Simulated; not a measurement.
Results of a calculation; reference values are marked as such.
Species: the uranium ion U+. Configuration: [Rn] 5f3 7s2.

Level of theory: scalar-relativistic Kohn-Sham, PBE, spin-polarised, spherical densities, finite nucleus; open shells are filled with parallel spins first (spin-orbit coupling, left out, can overturn this in heavy ions); Fermi nuclear charge, rms radius 5.8571 fm (a radial shooting solver on a logarithmic mesh with Libxc functionals).

Energy parts (hartree):
part                       energy
total                 -27961.2405
kinetic                32836.7442
electron-nucleus      -70712.7117
Hartree                10386.1795
exchange-correlation    -471.4525

Orbitals (lengths in bohr, moments of r in powers of bohr; <r^-3> diverges for s and p1/2; r(90%) holds 90 % of the orbital's charge):
\begin{tabular}{lrrrrrr}
orbital & occ. & eigenvalue (hartree) & <1/r> & <r^-3> & <r^2> & r(90%) \\ \hline
1s down & 1 & -4260.234 & 122.5 & - & 0.0002620 & 0.0253 \\
1s up & 1 & -4260.234 & 122.5 & - & 0.0002620 & 0.0253 \\
2s up & 1 & -796.8871 & 28.89 & - & 0.003913 & 0.0896 \\
2s down & 1 & -796.8870 & 28.89 & - & 0.003913 & 0.0896 \\
2p up & 3 & -662.6218 & 24.15 & 47490 & 0.003496 & 0.0874 \\
2p down & 3 & -662.6217 & 24.15 & 47490 & 0.003496 & 0.0874 \\
3s up & 1 & -201.4212 & 10.65 & - & 0.02506 & 0.217 \\
3s down & 1 & -201.4117 & 10.66 & - & 0.02506 & 0.217 \\
3p up & 3 & -164.1223 & 9.319 & 11520 & 0.02685 & 0.228 \\
3p down & 3 & -164.1125 & 9.320 & 11520 & 0.02685 & 0.228 \\
3d up & 5 & -131.6325 & 8.647 & 1281 & 0.02236 & 0.214 \\
3d down & 5 & -131.6249 & 8.647 & 1281 & 0.02236 & 0.214 \\
4s up & 1 & -51.52601 & 4.649 & - & 0.1157 & 0.458 \\
4s down & 1 & -51.51976 & 4.649 & - & 0.1157 & 0.458 \\
4p up & 3 & -39.33283 & 4.093 & 3027 & 0.1350 & 0.498 \\
4p down & 3 & -39.32768 & 4.092 & 3027 & 0.1350 & 0.498 \\
4d up & 5 & -27.02008 & 3.697 & 306.7 & 0.1474 & 0.529 \\
4d down & 5 & -27.01449 & 3.697 & 306.6 & 0.1474 & 0.529 \\
4f up & 7 & -13.97068 & 3.353 & 68.45 & 0.1473 & 0.550 \\
4f down & 7 & -13.96162 & 3.353 & 68.44 & 0.1472 & 0.549 \\
5s up & 1 & -11.66435 & 2.093 & - & 0.4983 & 0.942 \\
5s down & 1 & -11.63249 & 2.096 & - & 0.4970 & 0.941 \\
5p up & 3 & -7.90260 & 1.805 & 712.1 & 0.6344 & 1.07 \\
5p down & 3 & -7.85919 & 1.810 & 716.1 & 0.6321 & 1.07 \\
5d up & 5 & -3.93186 & 1.495 & 58.54 & 0.8881 & 1.29 \\
5d down & 5 & -3.87551 & 1.499 & 59.01 & 0.8843 & 1.28 \\
6s up & 1 & -2.05512 & 0.8974 & - & 2.403 & 2.08 \\
6s down & 1 & -1.99212 & 0.8926 & - & 2.426 & 2.09 \\
6p up & 3 & -1.14393 & 0.7176 & 117.3 & 3.635 & 2.59 \\
6p down & 3 & -1.09456 & 0.7092 & 113.6 & 3.714 & 2.62 \\
5f up & 3 & -0.41743 & 0.9258 & 5.565 & 2.572 & 2.34 \\
7s up & 1 & -0.36880 & 0.3420 & - & 15.02 & 5.25 \\
5f down & 0 & -0.35791 & 0.9121 & 5.439 & 2.747 & 2.43 \\
7s down & 1 & -0.35789 & 0.3356 & - & 15.54 & 5.34 \\
\end{tabular}

The highest occupied level is 7s down at -9.739 eV. The configuration is held as typed, so some empty levels lie below it. The spin density at the nucleus is 0.64 e/bohr^3 (1s 0.05, 2s -0.65, 3s -5.86, 4s 5.78, 5s -26.86, 6s 18.70, 7s 9.49). Spin moment in Bohr magnetons: 3. For comparison, the ionisation energy in NIST's Atomic Spectra Database is 11.6 eV (measured). In exact Kohn-Sham theory the highest level is minus the ionisation energy, but local and semilocal functionals leave it too shallow, through self-interaction and a potential that decays too fast; potentials with the right tail come closer.

Cost: the run behind this took 0.44 s of wall time on one thread (processor not recorded).
